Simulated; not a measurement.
mercury atom (Hg), singlet (core potentials on Hg).

The program was given this input:
Input:
```yaml
crystal:
  periodic: [false, false, false]
  atoms:
    - {symbol: Hg, position_ang: [0.00000000, 0.00000000, 0.00000000]}
basis:
  gaussian:
    orbitals: def2-SVP
hamiltonian:
  xc: blyp
```

What does this run give for the total energy, number of basis functions?


```
Property                          Value
-------------------------  ------------
total energy               -153.5018 Eh
number of basis functions            32
```
